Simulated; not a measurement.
Consider the formal exchange of groups at the Al–O bond: `[OH][Al]([OH])[F]` + `FC(F)(F)Cl` → `[OH][Al]([F])[Cl]` + `OC(F)(F)F`.

Calculated with an electronic-structure code (gas phase, PBE0-D4/def2-TZVP geometries, no zero-point term in ΔE). CBS: MP2 limit from def2 TZ/QZ plus the TZ coupled-cluster correction, frozen cores. This one scheme is used for every species. DFT in def2-TZVPP. B3LYP here is the variant with VWN-RPA as its local correlation; programs differ in this. One conformer a species, not always the lowest.

`[OH][Al]([OH])[F]`:

Z-matrix (Å, degrees):
```
Al
O 1 1.680
F 1 1.647 2 120.7
O 1 1.680 2 118.5 3 180.0
H 2 0.955 1 122.9 3 0.0
H 4 0.955 1 122.9 2 -180.0
```

`FC(F)(F)Cl`:

```xyz
5

F    -0.764    0.798    0.776
C     0.027    0.072    0.006
F     1.239    0.060    0.534
F     0.091    0.635   -1.188
Cl   -0.592   -1.566   -0.128
```

`[OH][Al]([F])[Cl]`:

Cartesian coordinates in Å:
```
O -1.247 0.035 0.360
Al 0.401 0.186 0.100
F 1.240 1.236 1.029
Cl 1.415 -0.902 -1.349
H -1.808 -0.555 -0.140
```

`OC(F)(F)F`:

```xyz
6

O     0.575    0.522   -0.766
C    -0.031   -0.024    0.298
F    -1.350    0.215    0.309
F     0.499    0.490    1.391
F     0.115   -1.355    0.338
H     0.193    0.152   -1.570
```

Task: Is it downhill or uphill in electronic energy at CCSD(T)/CBS, and by how much? (Best estimate.)

Result: the program gave: Downhill: ΔE = -74.2 kJ/mol.

Task: What do these levels give: r2SCAN-D4, B97M-V, r2SCAN0-D4, CAM-B3LYP-D4, PBE, r2SCAN, B3LYP, MP2/def2-TZVPP, SCS-MP2/def2-TZVPP, CCSD(T)/def2-TZVPP, SCS-MP2/def2-QZVPP, HF/CBS(def2)? (Estimate.)

Result: the program gave: r2SCAN-D4 -76.0, B97M-V -80.1, r2SCAN0-D4 -83.9, CAM-B3LYP-D4 -74.7, PBE -68.6, r2SCAN -76.0, B3LYP -71.6, MP2/def2-TZVPP -73.2, SCS-MP2/def2-TZVPP -73.0, CCSD(T)/def2-TZVPP -77.0, SCS-MP2/def2-QZVPP -71.4, HF/CBS(def2) -100.1 kJ/mol.

Largest T1 diagnostic among the species: 0.012.

From PBE to PBE0 (25 % exact exchange), in def2-TZVPP and without D4, ΔE moves by −11.6 kJ/mol. Leaving LDA and LC-ωPBE aside and taking each functional with its dispersion term where it has one, the values, not all of them listed here, spread over 23.7 kJ/mol, from BHLYP-D4 to BLYP-D4. LDA lies −3.7 kJ/mol from PBE without D4.

Wall-clock times of runs on species here (5 to 6 atoms): BLYP-D4/def2-TZVPP single point (4 runs), 1 s to 2.4 min each on 2 threads; BHLYP-D4/def2-TZVPP single point (4 runs), 1.6 to 2.9 s each on 2 threads; B3LYP-D4/def2-TZVPP single point (4 runs), 1.9 to 4.2 s each on 2 threads; CCSD(T)/def2-QZVPP single point, 3 s on one NVIDIA H100 GPU, with 2 threads; MP2/def2-QZVPP single point (3 runs), 8 to 11 s each on 2 threads; PBE0-D4/def2-TZVP vibrational analysis (4 runs), 26 to 79 s each on 2 threads. The processor was AMD EPYC 7R13 (where recorded). Some hosts and some GPUs were shared, so the times are rough. The program was a development build.
